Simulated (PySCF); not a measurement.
# Electronic absorption of Ga(AsH3)Me3

Ga(AsH3)Me3, C3H12AsGa.
Structure used (PBE0-D3(BJ)/def2-SVP), in Å, numbered top down from 1:
```xyz
17
C3H12AsGa angstrom
Ga    -0.0093   -0.0065   -0.5403
As    -0.0015   -0.0168    2.2149
H      0.7263    1.0795    2.9667
H      0.5975   -1.1649    3.0026
H     -1.2819    0.0701    3.0214
C      1.9677    0.0003   -0.7605
H      2.2026   -0.0609   -1.8372
H      2.4506   -0.8646   -0.2788
H      2.4372    0.9207   -0.3795
C     -1.0044    1.7023   -0.7576
H     -1.0253    1.9665   -1.8289
H     -0.5278    2.5444   -0.2312
H     -2.0501    1.6272   -0.4208
C     -0.9901   -1.7160   -0.8042
H     -1.9784   -1.7191   -0.3179
H     -0.4214   -2.5893   -0.4479
H     -1.1624   -1.8611   -1.8845
```

Method: TDDFT wB97X-D/def2-SVPD, vertical, gas phase, core orbitals frozen in the response (PySCF 2.14.0, density-fitted response routines). The wB97X-D/def2-SVPD calculation is non-relativistic and has no spin–orbit coupling, an omission that weighs most on arsenic and gallium.

**Question.** What does the calculation give for the low-lying excited states?

**Answer.** 

| state | E (eV) | λ (nm) | ν̃ (cm⁻¹) | f | main configurations (H = HOMO, L = LUMO) |
| --- | --- | --- | --- | --- | --- |
| S1 | 6.59 | 188.1 | 53160 | 0.018 | H-1/H→L+3 (≥74%) |
| S2 | 6.61 | 187.7 | 53290 | 0.010 | H-1/H→L+3 (≥82%) |
| S3 | 6.69 | 185.3 | 53960 | 0.072 | H-1/H→L (≥65%) |
| S4 | 6.69 | 185.2 | 53990 | 0.081 | H-1/H→L (≥65%) |
| S5 | 6.81 | 182.0 | 54950 | 0.055 | H-1/H→L+1/L+2 (≥89%) |
| S6 | 6.93 | 179.0 | 55870 | 0.0002 | H-1/H→L+1/L+2 (≥62%), H-1/H→L (≥22%) |
| S7 | 6.93 | 178.9 | 55910 | 0.0002 | H-1/H→L+1/L+2 (≥62%), H-1/H→L (≥19%) |
| S8 | 6.95 | 178.4 | 56060 | 0.0006 | H-1/H→L+1/L+2 (≥91%) |
| S9 | 7.21 | 171.9 | 58180 | 0.280 | H-2→L (83%), H-2→L+3 (10%) |
| S10 | 7.26 | 170.8 | 58550 | 0.048 | H-2→L+1/L+2 (≥89%) |
| S11 | 7.27 | 170.6 | 58610 | 0.042 | H-2→L+1/L+2 (≥90%) |
| S12 | 8.11 | 152.9 | 65420 | 0.084 | H-1/H→L+4 (≥39%), H-1/H→L+6 (≥38%) |
| S13 | 8.12 | 152.6 | 65520 | 0.076 | H-1/H→L+6 (≥33%), H-1/H→L+5 (≥26%), H-1/H→L+4 (≥16%) |
| S14 | 8.14 | 152.3 | 65650 | 0.134 | H-1/H→L+6 (≥43%), H-2→L+3 (30%) |

Triplets, Tamm–Dancoff:

```json
{"state": "T1", "E (eV)": "6.27", "λ (nm)": "197.8", "main configurations (H = HOMO, L = LUMO)": "H-2→L+1/L+2 (≥79%)"}
{"state": "T2", "E (eV)": "6.27", "λ (nm)": "197.8", "main configurations (H = HOMO, L = LUMO)": "H-2→L+1/L+2 (≥81%)"}
{"state": "T3", "E (eV)": "6.38", "λ (nm)": "194.5", "main configurations (H = HOMO, L = LUMO)": "H-1/H→L+3 (≥76%), H-1/H→L+6 (≥8%)"}
{"state": "T4", "E (eV)": "6.38", "λ (nm)": "194.2", "main configurations (H = HOMO, L = LUMO)": "H-1/H→L+3 (≥75%)"}
```

The lowest singlet comes at 188 nm (636 kJ/mol) in the vacuum ultraviolet; it is weak; its leading configuration is HOMO-1/HOMO→LUMO+3 (≥74%). The most intense listed level is S9 at 7.21 eV (172 nm, f = 0.280), 0.62 eV above S1. S3/S4, S6/S7 and S10/S11 lie within about 0.01 eV of each other in each set. Löwdin shares by element: HOMO (one of a set within 0.03 eV) carbon 58%, gallium 20% (atoms not listed hold the other 22%); LUMO gallium 30%, arsenic 22%, hydrogen 19% or more (atoms not listed hold the other 29%). The oscillator strengths of these states sum to 0.901; summed over the whole spectrum of an exact calculation they would give the number of electrons, 94 (Thomas–Reiche–Kuhn). The listed states span 1.55 eV, and the widest gap between neighbours is 0.84 eV (S11 to S12). Weighted by f, the mean energy of these states is 7.38 eV. No computed singlet lies in the visible range (380 to 750 nm); the lowest, at 188 nm, stands 3.33 eV above its violet end (3.26 eV). Orbitals of the list HOMO-3 to LUMO+2 that lie within 0.01 eV of each other are written together with a slash and their weights summed (≥ marks a lower bound); for degenerate orbitals outside that list single weights are arbitrary. The window holds the lowest 15 singlets. The highest level found (8.16 eV, f 0.096 so far) is left out, since the window may have cut off a degenerate partner.


The TDDFT wB97X-D/def2-SVPD run behind this (17 atoms in its input) took 43 s on one thread of AMD EPYC 9B45, with a peak memory of 1.1 GiB. The host was shared with other jobs.
